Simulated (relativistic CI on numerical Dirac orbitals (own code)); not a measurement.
## Calculated levels, Pa LXVII

Method of calculation: Dirac-Coulomb-Breit CI, KLI orbitals optimised for each configuration, a model potential for QED, unscaled Slater integrals (own radial code, finite nucleus).

Configuration list (outside the closed core [Ne]): 3s²3p⁶3d⁷, 3s²3p⁵3d⁸, 3s²3p⁴3d⁹, 3s3p⁶3d⁸, 3p⁶3d⁹, 3s3p⁵3d⁹, 3s²3p⁶3d⁶4s, 3s²3p⁶3d⁶4p, 3s²3p⁴3d⁸4s, 3s²3p⁶3d⁶4d, 3s²3p⁴3d⁸4p, 3s²3p⁵3d⁷4s, 3s²3p⁶3d⁶4f, 3s²3p⁵3d⁷4p, 3s²3p⁶3d⁵4s², 3s3p⁶3d⁷4s. Levels of other configurations are missing.

The lowest level is 3s²3p⁶3d⁷ ⁴F9/2, with 53 % of that term; Hund's rules for 3s²3p⁶3d⁷ give ⁴F with J = 9/2, in agreement.

| No. | Configuration | Term | J | E (Ry) | % | Lifetime (s) |
| --- | --- | --- | --- | --- | --- | --- |
| 1 | 3s²3p⁶3d⁷ | ⁴F | 9/2 | 0.000 | 53 |  |
| 2 | 3s²3p⁶3d⁷ | ²P | 3/2 | 1.285 | 49 |  |
| 3 | 3s²3p⁶3d⁷ | ²D | 5/2 | 2.057 | 53 | 3.22e-02 |
| 4 | 3s²3p⁶3d⁷ | ⁴F | 7/2 | 13.292 | 81 | 1.27e-08 |
| 5 | 3s²3p⁶3d⁷ | ⁴F | 9/2 | 13.857 | 40 | 2.36e-08 |
| 6 | 3s²3p⁶3d⁷ | ⁴P | 3/2 | 14.296 | 37 | 1.36e-08 |
| 7 | 3s²3p⁶3d⁷ | ⁴P | 5/2 | 14.533 | 54 | 2.43e-08 |
| 8 | 3s²3p⁶3d⁷ | ²P | 1/2 | 14.596 | 51 | 1.95e-08 |
| 9 | 3s²3p⁶3d⁷ | ²H | 11/2 | 14.644 | 100 | 2.81e-07 |
| 10 | 3s²3p⁶3d⁷ | ²F | 7/2 | 15.448 | 62 | 1.15e-07 |
| 11 | 3s²3p⁶3d⁷ | ²F | 5/2 | 15.809 | 57 | 5.04e-08 |
| 12 | 3s²3p⁶3d⁷ | ²D | 3/2 | 17.671 | 89 | 4.15e-08 |
| 13 | 3s²3p⁶3d⁷ | ⁴F | 5/2 | 27.222 | 69 | 7.27e-09 |
| 14 | 3s²3p⁶3d⁷ | ⁴P | 3/2 | 27.676 | 37 | 8.64e-09 |
| 15 | 3s²3p⁶3d⁷ | ²H | 9/2 | 28.021 | 56 | 1.39e-08 |
| 16 | 3s²3p⁶3d⁷ | ⁴P | 1/2 | 28.204 | 51 | 1.15e-08 |
| 17 | 3s²3p⁶3d⁷ | ²G | 7/2 | 28.272 | 47 | 1.39e-08 |
| 18 | 3s²3p⁶3d⁷ | ²D | 5/2 | 30.774 | 64 | 1.19e-08 |
| 19 | 3s²3p⁶3d⁷ | ²D | 3/2 | 41.789 | 49 | 5.72e-09 |
| 20 | 3p⁵3d⁸(3F) | ⁴G° | 11/2 | 46.644 | 87 | 4.07e-12 |
| 21 | 3p⁵3d⁸(1D) | ²D° | 5/2 | 47.800 | 55 | 1.05e-12 |
| 22 | 3p⁵3d⁸(1D) | ²F° | 7/2 | 47.933 | 53 | 1.90e-12 |
| 23 | 3p⁵3d⁸(3F) | ⁴F° | 9/2 | 48.470 | 57 | 3.99e-13 |
| 24 | 3p⁵3d⁸(1D) | ²P° | 1/2 | 49.695 | 55 | 3.21e-13 |
| 25 | 3p⁵3d⁸(3F) | ⁴D° | 7/2 | 51.023 | 42 | 1.84e-13 |
| 26 | 3p⁵3d⁸(1S) | ²P° | 3/2 | 51.140 | 59 | 7.33e-13 |
| 27 | 3p⁵3d⁸(3F) | ²D° | 5/2 | 51.281 | 57 | 3.40e-13 |
| 28 | 3p⁵3d⁸(1S) | ²P° | 3/2 | 52.173 | 44 | 2.00e-13 |
| 29 | 3p⁵3d⁸(3F) | ⁴G° | 9/2 | 60.681 | 64 | 1.08e-12 |
| 30 | 3p⁵3d⁸(3F) | ⁴F° | 7/2 | 61.224 | 33 | 7.68e-13 |
| 31 | 3p⁵3d⁸(3P) | ⁴P° | 5/2 | 62.356 | 49 | 6.54e-13 |
| 32 | 3p⁵3d⁸(3F) | ²D° | 3/2 | 62.416 | 45 | 4.00e-13 |
| 33 | 3p⁵3d⁸(3F) | ⁴D° | 5/2 | 62.427 | 48 | 4.62e-13 |
| 34 | 3p⁵3d⁸(3P) | ²S° | 1/2 | 62.528 | 36 | 3.87e-13 |
| 35 | 3p⁵3d⁸(1G) | ²H° | 11/2 | 62.614 | 87 | 9.14e-13 |
| 36 | 3p⁵3d⁸(1G) | ²G° | 7/2 | 63.044 | 49 | 4.34e-13 |
| 37 | 3p⁵3d⁸(3P) | ⁴D° | 5/2 | 63.902 | 35 | 2.44e-13 |
| 38 | 3p⁵3d⁸(1G) | ²G° | 7/2 | 64.267 | 36 | 2.05e-13 |
| 39 | 3p⁵3d⁸(3P) | ⁴S° | 3/2 | 64.442 | 41 | 2.18e-13 |
| 40 | 3p⁵3d⁸(1G) | ²G° | 9/2 | 64.542 | 64 | 2.19e-13 |
| 41 | 3p⁵3d⁸(3P) | ²D° | 3/2 | 65.458 | 55 | 2.78e-13 |
| 42 | 3p⁵3d⁸(1G) | ²F° | 5/2 | 65.789 | 74 | 2.89e-13 |
| 43 | 3p⁵3d⁸(3P) | ²P° | 1/2 | 65.892 | 64 | 3.23e-13 |
| 44 | 3p⁵3d⁸(3F) | ⁴D° | 3/2 | 76.007 | 29 | 3.25e-13 |
| 45 | 3p⁵3d⁸(3F) | ²G° | 7/2 | 76.788 | 37 | 3.21e-13 |
| 46 | 3p⁵3d⁸(3F) | ⁴D° | 1/2 | 76.830 | 63 | 2.92e-13 |
| 47 | 3p⁵3d⁸(1D) | ²D° | 5/2 | 76.884 | 30 | 3.06e-13 |
| 48 | 3p⁵3d⁸(1S) | ²P° | 3/2 | 79.342 | 48 | 3.15e-13 |
| 49 | 3p⁴(1D)3d⁹ | ²F | 7/2 | 96.768 | 49 | 2.44e-13 |
| 50 | 3p⁴(3P)3d⁹ | ⁴F | 9/2 | 96.969 | 68 | 2.15e-13 |
| 51 | 3p⁴(3P)3d⁹ | ²P | 1/2 | 97.928 | 71 | 1.95e-13 |
| 52 | 3p⁴(1S)3d⁹ | ²D | 5/2 | 99.766 | 69 | 2.19e-13 |
| 53 | 3p⁴(3P)3d⁹ | ²P | 3/2 | 100.490 | 47 | 1.29e-13 |
| 54 | 3p⁴(1S)3d⁹ | ²D | 5/2 | 100.860 | 50 | 1.11e-13 |
| 55 | 3p⁴(3P)3d⁹ | ⁴P | 3/2 | 111.817 | 29 | 1.54e-13 |
| 56 | 3p⁴(3P)3d⁹ | ²F | 7/2 | 112.497 | 36 | 1.58e-13 |
| 57 | 3p⁴(3P)3d⁹ | ⁴P | 1/2 | 112.687 | 58 | 1.44e-13 |
| 58 | 3p⁴(1D)3d⁹ | ²F | 5/2 | 112.772 | 36 | 1.49e-13 |
| 59 | 3p⁴(1S)3d⁹ | ²D | 3/2 | 114.714 | 71 | 1.47e-13 |
| 60 | 3p⁵3d⁸(3F) | ⁴D° | 7/2 | 115.097 | 45 | 3.53e-14 |
| 61 | 3p⁵3d⁸(3F) | ²G° | 9/2 | 116.006 | 47 | 3.18e-14 |
| 62 | 3p⁵3d⁸(1D) | ²P° | 3/2 | 116.245 | 31 | 3.46e-14 |
| 63 | 3p⁵3d⁸(1D) | ²F° | 5/2 | 116.735 | 40 | 3.26e-14 |
| 64 | 3p⁵3d⁸(1S) | ²P° | 1/2 | 118.688 | 67 | 3.35e-14 |
| 65 | 3p⁵3d⁸(3F) | ⁴G° | 7/2 | 127.055 | 46 | 6.99e-14 |
| 66 | 3p⁵3d⁸(3F) | ⁴F° | 5/2 | 127.134 | 26 | 6.81e-14 |
| 67 | 3p⁵3d⁸(3P) | ⁴D° | 3/2 | 127.678 | 40 | 7.03e-14 |
| 68 | 3p⁵3d⁸(3P) | ⁴P° | 1/2 | 127.972 | 50 | 7.14e-14 |
| 69 | 3p⁵3d⁸(1G) | ²H° | 9/2 | 128.329 | 62 | 7.36e-14 |
| 70 | 3p⁵3d⁸(3F) | ²D° | 5/2 | 130.547 | 31 | 2.97e-14 |

Energies count from the lowest computed level; ° marks odd parity; lifetimes are radiative, by E1, M1, E2, M2 decay to levels of this space only; some are left blank where a channel outside the calculation adds to the decay or the decay crosses a small, uncertain gap. Percentages are summed over parent terms; the parents shown are those of the largest component, closed shells are left out there.

The mean weight of the leading LS term, summed over parents, in these 70 levels is 52 %, and that of the leading jj configuration (from the same eigenvectors) 99 %, so jj coupling describes them better and the LS labels are nominal.

At this charge energies of transitions that change n are usually good to better than 1 %, and those within a shell (Δn = 0) to a few per cent.

LS names give the leading component of a level, which can be under half, so a name can repeat, a term be missing and a line seem to break the LS rules.

The calculation behind this needed 1.1 s of wall time on one thread (processor not recorded).
